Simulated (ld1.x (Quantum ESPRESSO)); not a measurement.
# Pseudopotential generation for Lu (Z = 71): RRKJ, LDA (PZ), scalar-relativistic.

Input for ld1.x (Quantum ESPRESSO) 7.5:

```
&input
   title='Lu', zed=71., rel=1, dft='PZ', iswitch=3,
   config='[Xe] 4f14 5d1 6s1 6p1',
   nld=4, rlderiv=3.00, eminld=-7.0, emaxld=5.0, deld=0.02
 /
 &inputp
   pseudotype=2, tm=.false., rho0=0.001, lloc=0,
   nlcc=.false.,
   file_pseudopw='Lu.UPF', file_wfcaegen='ae.wfc', file_wfcncgen='nc.wfc', file_beta='beta', file_chi='chi'
 /
4
5P  2  1   6.00   0.00  0.45  0.45  0.0
5D  3  2   1.00   0.00  2.75  2.75  0.0
4F  4  3  14.00   0.00  1.10  1.10  0.0
5S  1  0   2.00   0.00  1.55  1.55  0.0
 &test
   configts(1)='4f14 5s2 5p6 5d1 6s1 6p1'
 /
```

Command:

```bash
ld1.x < Lu.in > Lu.out
```

Resulting log (shortened: banner, matrices, multipoles, cross overlaps and the repeated all-electron block are left out):

```
[... start of the log left out ...]
     Warning: convergence not achieved
     Computing logarithmic derivative in   2.98497
     Computing the partial wave expansion
       no projector for channel:   0
     R is outside the sphere for l=    1 j= 0.00
     R is outside the sphere for l=    2 j= 0.00
     R is outside the sphere for l=    3 j= 0.00

     ---------------------- Testing the pseudopotential ----------------------

     Lu
     scalar relativistic calculation

     atomic number is 71.00   valence charge is 25.00
     dft =PZ   lsd =0 sic =0 latt =0  beta=0.20 tr2=1.0E-14
     mesh =1271 r(mesh) = 100.71756 xmin = -7.00 dx = 0.01250

     n l     nl             e AE (Ry)        e PS (Ry)    De AE-PS (Ry)
     4 3     4F   1(14.00)       -0.82931       -0.00005       -0.82926  !
     1 0     5S   1( 2.00)       -4.60661       -0.00000       -4.60661  !
     2 1     5P   1( 6.00)       -2.44415       -0.00353       -2.44062  !
     3 2     5D   1( 1.00)       -0.22443       -0.00005       -0.22439  !
     2 0     6S   1( 1.00)       -0.41859       -0.41859        0.00000
     3 1     6P   1( 1.00)       -0.15121       -0.00408       -0.14713  !

     eps = 5.9E-02  iter =201

     Etot =  -29108.793829 Ry,  -14554.396914 Ha, -396045.316011 eV
     Etotps =    -7.316213 Ry,      -3.658107 Ha,     -99.542151 eV

     Ekin =      76.427140 Ry,      38.213570 Ha,    1039.844211 eV
     Encl =     -87.709660 Ry,     -43.854830 Ha,   -1193.350715 eV
     Ehrt =       8.224896 Ry,       4.112448 Ha,     111.905417 eV
     Ecxc =      -4.258590 Ry,      -2.129295 Ha,     -57.941065 eV

     ---------------------- End of pseudopotential test ----------------------
```

The run took about 3.3 s on one core of a shared server CPU.
